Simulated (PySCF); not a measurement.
chlorosilylformaldehyde (CH₃ClOSi), SMILES O=C[SiH2]Cl. Atoms are numbered in the order given.

```xyz
7

O     -0.1774     2.5862     0.0000
C     -0.5927     1.4511     0.0000
Si     0.6800    -0.0030     0.0000
Cl    -0.3459    -1.8113     0.0000
H     -1.6984     1.2362     0.0000
H      1.5175     0.1006    -1.2221
H      1.5175     0.1006     1.2221
```

Geometry: B3LYP-D3(BJ)/def2-SVP. Other conformers were not sampled.

Calculation: PBE/def2-TZVPD run with PySCF.

Atomic charges (e):

| atom | IAO | meta-Löwdin |
|---|---|---|
| O1 | -0.33 | -0.32 |
| C2 | 0.00 | 0.06 |
| Si3 | 0.71 | 0.59 |
| Cl4 | -0.31 | -0.28 |
| H5 | 0.11 | 0.08 |
| H6 | -0.09 | -0.06 |
| H7 | -0.09 | -0.06 |
